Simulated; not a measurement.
Reaction (formal exchange of groups at a C–C bond): `[AlH2][CH2]C(Cl)Cl` + `N[SiH3]` → `N[SiH2]C(Cl)Cl` + `[CH3][AlH2]`

Isolated molecules relaxed with PBE0-D4/def2-TZVP; ΔE leaves out vibrations. CCSD(T)/CBS adds triple-zeta CCSD(T) − MP2 to the extrapolated MP2 energy (def2 sets, frozen cores). This one scheme is used for every species. DFT in def2-TZVPP. B3LYP here is the variant with VWN-RPA as its local correlation; programs differ in this. One conformer a species, not always the lowest. Close contacts that the SMILES don't draw, and that count in the energies: Cl···Al 2.53 Å in `[AlH2][CH2]C(Cl)Cl`.

| level | ΔE (kcal/mol) |
| --- | --- |
| PBE0-D4 | -3.1 |
| B3LYP-D4 | -4.6 |
| PBE0 | -3.2 |
| MP2/def2-TZVPP | -3.2 |
| SCS-MP2/def2-TZVPP | -3.5 |
| HF/def2-QZVPP | -6.2 |
| SCS-MP2/def2-QZVPP | -4.0 |
| HF/CBS(def2) | -6.2 |

**Question.** What does CCSD(T)/CBS give? (Best estimate.)

**Answer.** Computed: -4.1 kcal/mol. The listed levels differ from it by 1.0, -0.5, 0.9, 0.9, 0.6, -2.1, 0.1, -2.1 kcal/mol.

Largest T1 diagnostic among the species: 0.010.

In def2-TZVPP, CCSD(T) changes the Hartree–Fock value by +2.8 kcal/mol (the triples alone add +0.8 kcal/mol) and MP2 changes it by +2.9 kcal/mol.

CCSD(T)/CBS has its own doubt, a few kJ/mol and more with outer-core shells, so smaller differences from it don't rank the levels.

Wall times of runs on species here (7 to 10 atoms): PBE0-D4/def2-TZVPP single point (4 runs), 0.6 to 4 s each; PBE0-D4/def2-TZVP relaxation (4 runs), 4 to 61 s each; PBE0-D4/def2-TZVP vibrational analysis (2 runs), 15 to 36 s each; CCSD(T)/def2-QZVPP single point (2 runs), 49 s to 6.2 min each. They ran on 2 to 4 threads of Arm Neoverse V1 or Arm Neoverse V2 (where recorded). Some hosts were shared with other jobs. The program was a development build.
